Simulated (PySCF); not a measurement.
Intended: C6H15Sb, charge +1, doublet, at a GFN2-xTB geometry (a state made from the parent by changing its charge; the spin is typed, not shown lowest) (all electrons, no relativity), SVWN5/STO-3G run with PySCF.

The PySCF input:
```python
from pyscf import gto, scf, dft

mol = gto.Mole()
mol.atom = '''
Sb    0.08394656   -0.14793732    0.64814379
C     1.59514398    1.22062068   -0.26205425
C     1.09436090    1.81229503   -1.55627652
H     2.47857380    0.60013490   -0.40269509
H     1.81305105    1.99087086    0.47439410
H     0.85216715    1.04849737   -2.29211831
H     1.88644369    2.43503123   -1.97387433
C    -1.87830798    0.39127142   -0.26507210
C    -2.49521305    1.63267689    0.33080458
H    -2.51413874   -0.48137920   -0.12857834
H    -1.64575793    0.51859281   -1.32109601
H    -1.84265155    2.49887781    0.23489832
H    -2.74097189    1.49145575    1.38166958
H    -3.42233329    1.85503924   -0.19737196
C     0.54686613   -2.16401247   -0.17812489
C     0.68175491   -2.09857793   -1.68005361
H    -0.27137656   -2.81115398    0.13166794
H     1.46765724   -2.49353515    0.29910024
H     1.50649204   -1.45949594   -1.98822787
H    -0.23555524   -1.76068281   -2.15778284
H     0.89259130   -3.10380955   -2.04695423
'''
mol.basis = 'sto-3g'
mol.charge = 1
mol.spin = 1
mol.verbose = 4
mol.build()

mf = dft.UKS(mol)
mf.xc = 'lda,vwn'
mf.kernel()
```

It wrote (shortened):

```
Traceback (most recent call last):
  File "input.py", line 31, in <module>
  File "site-packages/pyscf/gto/mole.py", line 2604, in build
  File "site-packages/pyscf/gto/mole.py", line 2392, in nelec
RuntimeError: Electron number 100 and spin 1 are not consistent
Note mol.spin = 2S = Nalpha - Nbeta, not 2S+1
```

Find the mistake and give the fix.

The line of atom 6 (H) was lost. The program stops before any SCF cycle: `RuntimeError: Electron number 100 and spin 1 are not consistent`. Mend: put the missing hydrogen line back.
```diff
+    H     0.22690550    2.45071787   -1.40370388
```
The mended run converges to -6479.94283 Eh.
